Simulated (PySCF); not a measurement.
One of the candidates below gave these computed data.

All candidates are C5H5F3Si.

| technique | computed result |
| --- | --- |
| NMR, other nuclei | isotropic shieldings of nuclei other than C and H, by class: 254 (3 F), 389 (1 Si) ppm [GIAO PBE0/pcSseg-1] |
| 13C NMR | chemical shifts (computed TMS as zero) by class: 157.1 (1 C), 153.8 (1 C), 138.2 (1 C), 137.4 (1 C), 131.7 (1 C) ppm [GIAO PBE0/pcSseg-1] |
| UV, strongest line | among the 8 lowest singlet transitions: S8 at 7.40 eV (168 nm, f = 0.280) [TDDFT PBE0/def2-SVPD] |
| 1H NMR | chemical shifts (computed TMS as zero) by class: 7.45 (1 H), 6.85 (1 H), 6.46 (1 H), 4.74 (2 H) ppm [GIAO PBE0/pcSseg-1] |
| Rotational structure | rotational constants A, B, C: 3.006, 0.869, 0.771 GHz [GFN2-xTB] |
| Triplet | lowest triplet excitation (Tamm–Dancoff): 2.66 eV [TDA PBE0/def2-SVPD] |
| UV, first state | lowest singlet excitation: 4.44 eV (279 nm, f = 0.048) [TDDFT PBE0/def2-SVPD] |

Gas-phase values; electronic properties from PySCF, density fitting. Levels stand in brackets. Isolated species at its GFN2-xTB geometry, gas phase. NMR values are class means; diastereotopic atoms form classes of their own.

Problem. Which candidate is it?
A. `C#C/C(=C/[SiH3])C(F)(F)F`
B. `C=CCC#C[Si](F)(F)F`
C. `FC(F)(F)C1=C[SiH2]C=C1`

Solution. C. It is `FC(F)(F)C1=C[SiH2]C=C1`. Numbering: `[F:1][C:2]([F:3])([F:4])[C:5]1=[CH:6][SiH2:7][CH:8]=[CH:9]1`. Its formula, C5H5F3Si, gives 3 degrees of unsaturation: 1 ring and 2 π bonds in the structure found. 5 carbons fall into 5 classes; from least to most shielded: fully substituted alkene carbon [C5] (157.1 ppm), alkene CH carbon [C9] (153.8 ppm), alkene CH carbon [C6] (138.2 ppm), alkene CH carbon [C8] (137.4 ppm), CF3 carbon [C2] (131.7 ppm). Hydrogen classes from least to most shielded: 1 H on an alkene CH carbon, C9 (7.45 ppm), 1 H on an alkene CH carbon, C6 (6.85 ppm), 1 H on an alkene CH carbon, C8 (6.46 ppm), 2 H on an SiH2 silicon, Si7 (4.74 ppm). The other shieldings belong to: 254 ppm, fluorine of a CF3 group [F1/F3/F4]; 389 ppm, SiH2 silicon [Si7]. S1 is mainly HOMO→LUMO (weight 0.98); the largest Löwdin shares of the orbital it empties are 0.28 on an alkene CH carbon, 0.23 on an alkene CH carbon, 0.20 on an alkene CH carbon and 0.17 on the fully substituted alkene carbon, of the orbital it fills 0.22 on an alkene CH carbon, 0.19 on the fully substituted alkene carbon, 0.17 on an alkene CH carbon and 0.15 on an alkene CH carbon. The optimised geometry has point group Cs and is an asymmetric top.

The others, at the same levels:
- `C=CCC#C[Si](F)(F)F` fails: its computed 13C shifts are 139.1 (1 C), 126.8 (1 C), 114.5 (1 C), 75.2 (1 C), 28.5 (1 C) ppm, 1H shifts are 6.06 (1 H), 5.52 (1 H), 5.52 (1 H), 3.15 (2 H) ppm and smallest rotational constant is 0.492 GHz (against 0.771 GHz).
- `C#C/C(=C/[SiH3])C(F)(F)F` fails: its computed 13C shifts are 148.6 (1 C), 136.8 (1 C), 133.1 (1 C), 93.4 (1 C), 83.7 (1 C) ppm, 1H shifts are 7.25 (1 H), 4.29 (3 H), 2.97 (1 H) ppm and rotational constant A is 1.862 GHz (against 3.006 GHz).

Each candidate is one conformer, not necessarily the lowest. The conformers computed, where there is a choice (atom-mapped SMILES and torsion angles):
- `[F:1][C:2]([F:3])([F:4])[C:5]1=[CH:6][SiH2:7][CH:8]=[CH:9]1`: F1–C2–C5–C6 120°
- `[CH2:1]=[CH:2][CH2:3][C:4]#[C:5][Si:6]([F:7])([F:8])[F:9]`: C1–C2–C3–C4 -118°
- `[CH:1]#[C:2]/[C:3](=[CH:4]/[SiH3:5])[C:6]([F:7])([F:8])[F:9]`: C2–C3–C6–F7 180°

Time and hardware: 6 timed runs behind this (inputs of 14 atoms) took 71 s to 2.7 min of wall time each (median 96 s), on one thread of various AMD EPYC and Intel Xeon processors. Among them: PBE0/pcSseg-1 NMR shielding (3 runs), 71 to 85 s each; TDDFT PBE0/def2-SVPD, 2.4 min. The times give a sense of scale, and aren't a controlled comparison. The hosts were shared, so the times are rough.
